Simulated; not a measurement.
Redistribution: C2H2Cl4 + CHBr2Cl → C2H3Cl3 + CBr2Cl2

Species: C2H2Cl4 (1,1,1,2-tetrachloroethane) `ClCC(Cl)(Cl)Cl`, singlet; CHBr2Cl (chlorodibromomethane) `ClC(Br)Br`, singlet; C2H3Cl3 (1,1,1-trichloroethane) `CC(Cl)(Cl)Cl`, singlet; CBr2Cl2 (dibromodichloromethane) `ClC(Cl)(Br)Br`, singlet. The partners trade Cl for H; both sit on C, so the bond types are kept.

Shapes, held fixed at every level: PBE0-D4/def2-TZVP. Programs: an electronic-structure code. The zero-point and thermal change to 298 K, harmonic and unscaled (PBE0-D4/def2-TZVP), is -3.5 kJ/mol.

```
              level                   kind  ΔH(298 K) (kJ/mol)  less CCSD(T)/def2-TZVPP
        HF/def2-SVP           Hartree–Fock               +33.5                    +13.4
  PBE-D4/def2-TZVPP                    GGA               +13.2                     -6.9
BHLYP-D4/def2-TZVPP          global hybrid               +23.2                     +3.1
     MP2/def2-TZVPP    perturbation theory               +15.0                     -5.1
      CCSD/def2-SVP  coupled cluster or CI               +18.5                     -1.6
    CCSD/def2-TZVPP  coupled cluster or CI               +23.3                     +3.2
 CCSD(T)/def2-TZVPP  coupled cluster or CI               +20.1                      0.0
```

The highest level, CCSD(T)/def2-TZVPP, gives ΔH(298 K) = +20.1 kJ/mol; the levels span +13.2 to +33.5. The column of differences is taken from that level and isn't an error. No measured value is set beside it here. Relativity is left out for Br unless named. Correlated rows may include outer-core shells of Br, which these sets cover unevenly.

Run times: 20 timed runs behind this (inputs of 5 to 8 atoms) took 1.9 s to 4 min of wall time each (median 4.7 s), on 4 threads of Arm Neoverse V1 or Intel Xeon Platinum 8375C (where recorded). For example: PBE-D4/def2-TZVPP single point (4 runs), 1.9 to 3.3 s each; PBE0-D4/def2-TZVP vibrational analysis (4 runs), 47 s to 3.3 min each. This isn't a like-for-like benchmark. Some hosts were shared, and the program was a development build.
